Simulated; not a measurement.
Reactions of BH$_{3}$S$_{2}$, SMILES `SBS`.

Program: an electronic-structure code. Geometries: PBE0-D4/def2-TZVP. ΔE: electronic, gas phase. CCSD(T)/CBS is the MP2 limit (def2-TZVPP, def2-QZVPP) plus CCSD(T) − MP2 in def2-TZVPP, frozen cores. This one scheme is used for every species. Functionals use def2-TZVPP. B3LYP here is the variant with VWN-RPA as its local correlation; programs differ in this. Open shells (•) are unrestricted, without spin–orbit coupling. Each species was taken in one conformer, which may not be the lowest.

```json
{"reaction": "`SBS` + H–F → `FBS` + H₂S", "CCSD(T)/CBS(def2) (eV)": "-0.50"}
{"reaction": "`SBS` + `[OH][AlH][Cl]` → `SB[O][AlH][Cl]` + H₂S", "CCSD(T)/CBS(def2) (eV)": "-0.48"}
{"reaction": "`SBS` + `[CH3]`• → `S[B]S`• + CH₄", "CCSD(T)/CBS(def2) (eV)": "?"}
{"reaction": "`SBS` + `[AlH2][SH]` → `[AlH2][S]BS` + H₂S", "CCSD(T)/CBS(def2) (eV)": "0.16"}
{"reaction": "`SBS` + `C[SiH2]O` → `O[SiH2]CBS` + H₂S", "CCSD(T)/CBS(def2) (eV)": "0.60"}
{"reaction": "`SBS` + CH₃NH₂ → `CNBS` + H₂S", "CCSD(T)/CBS(def2) (eV)": "-0.49"}
{"reaction": "`SBS` + `O[SiH2]F` → `F[SiH2]OBS` + H₂S", "CCSD(T)/CBS(def2) (eV)": "?"}
```

(1) Fill in the missing values. (Best estimate.)

Largest T1 diagnostic: 0.017, for `S[B]S`•.

Answers

(1) Computed: `SBS` + `[CH3]`• → `S[B]S`• + CH₄: -0.11 eV; `SBS` + `O[SiH2]F` → `F[SiH2]OBS` + H₂S: -0.41 eV.

Wall-clock times of runs on species here (2 to 12 atoms): PBE0-D4/def2-TZVPP single point (17 runs), 0.15 to 8.5 s each on 2 to 4 threads; PBE0-D4/def2-TZVP vibrational analysis (15 runs), 1.2 s to 3.2 min each on 2 threads. They ran on various AMD EPYC and Arm Neoverse processors (where recorded). Some hosts were shared, and the program was a development build.
